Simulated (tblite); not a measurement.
C4H7FNSi (doublet state).
Z-matrix (Å and degrees, GFN2-xTB geometry), rows numbered from 1:
```
N 
Si  1  1.7250
C   2  1.8550  1  111.70
C   3  1.4779  2  111.91  1   127.43
C   4  1.4965  3  107.71  2    -4.52
F   5  1.3575  4  115.15  3  -177.34
C   5  1.3217  4  120.83  3     2.50
H   1  1.0076  2  119.45  3   -49.55
H   1  1.0063  2  119.03  3   170.44
H   2  1.4660  1  104.75  3  -129.12
H   3  1.0761  2  129.48  1   -57.96
H   4  1.0996  3  111.69  2   116.42
H   4  1.0990  3  111.89  2  -125.85
H   7  1.0763  2  128.97  1    62.84
```

Computed geometry: GFN2-xTB, gas phase. This method treats the open shell by occupation alone, without spin polarisation.

Masses are those of the commonest isotopes; rigid-rotor values at the optimised geometry. The values belong to one conformer with, in the numbering `[NH2:1][Si@H:2]1[CH:3][CH2:4][C:5]([F:6])=[CH:7]1`, H–N1–Si2–C3 -50° and 170°.

Task: What are A, B and C (GHz)?

Result: Ia = 106.27, Ib = 354.64, Ic = 420.06 u·Å²; 505379 MHz·u·Å²/I gives 4755, 1425 and 1203 MHz, that is A = 4.7554, B = 1.4251, C = 1.2031 GHz.

Task: Classify the top.

Result: An asymmetric top. Ray's parameter κ = (2B − A − C)/(A − C) = -0.875; −1 is the prolate and +1 the oblate limit.

Task: Is it planar, by Δ = Ic − Ia − Ib?

Result: Not planar: Δ = Ic − Ia − Ib = -40.85 u·Å². For a rigid frame Δ = −2 Σ m c², so Σ m c² = 20.43 u·Å² lies off the ab plane: 7.78 from hydrogen and 12.65 from heavier atoms. The atom farthest from that plane is 1.76 Å away.

Task: Estimate the classical rotational partition function at 10 K, 100 K and 298.15 K.

Result: Point group C1, symmetry number σ = 1; q = (√π/σ)·√((kT/h)³/(ABC)), k/h = 20836.6 MHz/K: 1870 at 10 K, 59000 at 100 K, 304000 at 298.15 K.

For this open shell read J as N, the rotation without spin; fine and hyperfine splittings come on top. Its GFN2-xTB frequencies are all real (lowest 98 cm⁻¹). Zero-point vibration and centrifugal distortion are left out.

On one thread, Arm Neoverse V1 (aarch64), no GPU (shared host), this took 0.45 s. That covers the optimisation of the geometry.
